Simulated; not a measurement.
The gradient vanishes at this geometry of CH4BN, reached from a start meant as CH4BN (point group C1).

```xyz
7

H      1.9002     0.0523     0.3251
N      1.1530    -0.3258    -0.2564
C     -0.0859     0.3140    -0.0326
B     -1.4437    -0.0001     0.0234
H     -0.0121     1.4169     0.0307
H      1.1056    -1.3330    -0.1159
H     -2.6172    -0.1240     0.0256
```
Charge 0, spin multiplicity 1.

### Question
Minimum or saddle, according to PBE/def2-TZVP, restricted?

### Answer
Minimum. Harmonic wavenumbers (cm⁻¹): 232, 297, 418, 586, 722, 785, 980, 1051, 1251, 1576, 1611, 2781, 2961, 3428, 3523. Another start of this set ends 36.2 kcal/mol lower at this level (B1CN1; Cs).
